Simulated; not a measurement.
All-electron atom: Ne3+ in [He] 2s1.75 2p3.25 (fractional occupations, a model configuration).

Calculated with a radial shooting solver on a logarithmic mesh with Libxc functionals: scalar-relativistic Kohn-Sham, PBE, spin-polarised, spherical densities, finite nucleus; open shells are filled with parallel spins first; Fermi nuclear charge, rms radius 3.0055 fm.

Energy parts (hartree):
total: -124.14794
kinetic: 124.23888
electron-nucleus: -281.37564
Hartree: 43.57707
exchange-correlation: -10.58826

Orbitals (lengths in bohr, moments of r in powers of bohr; <r^-3> diverges for s and p1/2):
| orbital | occ. | eigenvalue (hartree) | <r^-3> | <1/r> |
|---|---|---|---|---|
| 1s up | 1 | -33.61582 | - | 9.625 |
| 1s down | 1 | -33.48683 | - | 9.646 |
| 2s up | 1 | -3.90422 | - | 1.850 |
| 2s down | 0.75 | -3.59018 | - | 1.800 |
| 2p up | 3 | -3.07138 | 16.72 | 1.748 |
| 2p down | 0.25 | -2.74723 | 15.88 | 1.699 |

The highest occupied level is 2p down at -74.756 eV. Summed over all electrons, <r^2> = 3.651 bohr^2, which gives a Langevin (diamagnetic) susceptibility term of -2.89 x 10^-6 cm^3/mol. The density falls to 0.001 e/bohr^3 at r = 2.17 bohr. The electron density at the nucleus is 652.6 e/bohr^3 (large components only).

Time and hardware: the run behind this took 0.07 s on one thread (processor not recorded).
